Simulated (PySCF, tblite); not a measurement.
Isomers of C6H14Si2, one GFN2-xTB conformer each. Single-point energies are computed at PBE0/pcSseg-1 (PySCF, gas phase, no added dispersion term), electronic only.

| SMILES | GFN2-xTB relative energy (kcal/mol) |
| --- | --- |
| C[C@@H]1[C@@H]2C[C@@]1(C)[SiH2][SiH2]2 | 0.0 |
| CC(C)[C@@H]1C=C[SiH2][SiH2]1 | 5.7 |

Conformers: `[CH3:1][CH:2]([CH3:3])[C@@H:4]1[CH:5]=[CH:6][SiH2:7][SiH2:8]1` with C1–C2–C4–C5 -67°, C2–C4–C5–C6 -114°, C5–C6–Si7–Si8 -6°, C6–Si7–Si8–C4 10°, C2–C4–Si8–Si7 113°.

**Question.** What does PBE0/pcSseg-1 give for the same structures?

**Answer.** 
```json
{"SMILES": "CC(C)[C@@H]1C=C[SiH2][SiH2]1", "PBE0/pcSseg-1 E (Eh)": "-815.44227", "PBE0/pcSseg-1 (kcal/mol)": "0.0", "GFN2-xTB (kcal/mol)": "5.7", "point group": "C1"}
{"SMILES": "C[C@@H]1[C@@H]2C[C@@]1(C)[SiH2][SiH2]2", "PBE0/pcSseg-1 E (Eh)": "-815.43437", "PBE0/pcSseg-1 (kcal/mol)": "5.0", "GFN2-xTB (kcal/mol)": "0.0", "point group": "C1"}
```

GFN2-xTB puts C[C@@H]1[C@@H]2C[C@@]1(C)[SiH2][SiH2]2 lowest instead. As drawn, the lower has a C=C bond outside aromatic rings, which the higher lacks; the higher has a four-membered ring, which the lower lacks.

**Question.** Which frontier levels, dipoles and rotational constants go with these structures?

**Answer.** 
```json
{"SMILES": "CC(C)[C@@H]1C=C[SiH2][SiH2]1", "HOMO (eV, PBE0/pcSseg-1)": "-7.50", "LUMO (eV)": "-0.30", "dipole (D)": "0.96", "A, B, C (MHz)": "2349, 993.9, 891.6"}
{"SMILES": "C[C@@H]1[C@@H]2C[C@@]1(C)[SiH2][SiH2]2", "HOMO (eV, PBE0/pcSseg-1)": "-7.31", "LUMO (eV)": "0.23", "dipole (D)": "0.76", "A, B, C (MHz)": "2005, 1400, 1037"}
```

**Question.** What happens when harmonic zero-point energies from GFN2-xTB frequencies are added?

**Answer.** 
```csv
SMILES,ZPE (kcal/mol),electronic (kcal/mol),with ZPE (kcal/mol)
CC(C)[C@@H]1C=C[SiH2][SiH2]1,110.1,0.0,0.0
C[C@@H]1[C@@H]2C[C@@]1(C)[SiH2][SiH2]2,111.0,5.0,5.9
```

The zero-point energies span 0.9 kcal/mol. The order is unchanged.

Wall-clock times with 22 atoms in the input: PBE0/pcSseg-1 NMR shielding in PySCF (2 runs), 57 to 88 s each. They ran on one thread of Arm Neoverse N1 or Arm Neoverse V2. The hosts were shared, so the times are rough.
